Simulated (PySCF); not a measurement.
Here is a job for PySCF.
```python
from pyscf import gto, scf

mol = gto.M(
    atom='''
C     2.844660    0.875284   -0.363333
C     1.834965    0.041423    0.415963
C     0.454312    0.064508   -0.235878
C    -0.560375   -0.762179    0.550952
C    -1.926619   -0.855497   -0.129382
C    -2.668120    0.475553   -0.174291
H     2.948184    0.497893   -1.378536
H     2.522611    1.913176   -0.416410
H     3.820599    0.843247    0.115703
H     2.188230   -0.990690    0.477858
H     1.757957    0.425177    1.436054
H     0.114427    1.099229   -0.304934
H     0.529932   -0.330339   -1.252127
H    -0.683510   -0.330329    1.547158
H    -0.163982   -1.773062    0.677887
H    -1.797000   -1.232778   -1.146484
H    -2.537362   -1.579826    0.415310
H    -2.774041    0.885533    0.827937
H    -3.661875    0.339937   -0.595508
H    -2.137105    1.198278   -0.788088
''',
    basis='3-21g',
    charge=0,
    spin=0,
    verbose=4,
)

mf = scf.RHF(mol)
mf.kernel()
```

Task: Predict the number of basis functions from PySCF with HF/3-21G.

Result: 82

Task: What total energy does HF/3-21G give?

Result: -234.0684 Eh

Task: What nuclear repulsion energy does HF/3-21G give?

Result: 248.6661 Eh

Task: What is the computed Mulliken (on the basis functions themselves) charges in atom order (HF/3-21G)?

Result: C1 -0.58, C2 -0.42, C3 -0.40, C4 -0.40, C5 -0.42, C6 -0.58, H7 0.20, H8 0.20, H9 0.20, H10 0.20, H11 0.20, H12 0.20, H13 0.20, H14 0.20, H15 0.20, H16 0.20, H17 0.20, H18 0.20, H19 0.20, H20 0.20

Task: Give the dipole moment at the level HF/3-21G.

Result: 0.05 D

Task: What is the computed HOMO-LUMO gap (HF/3-21G)?

Result: 18.82 eV
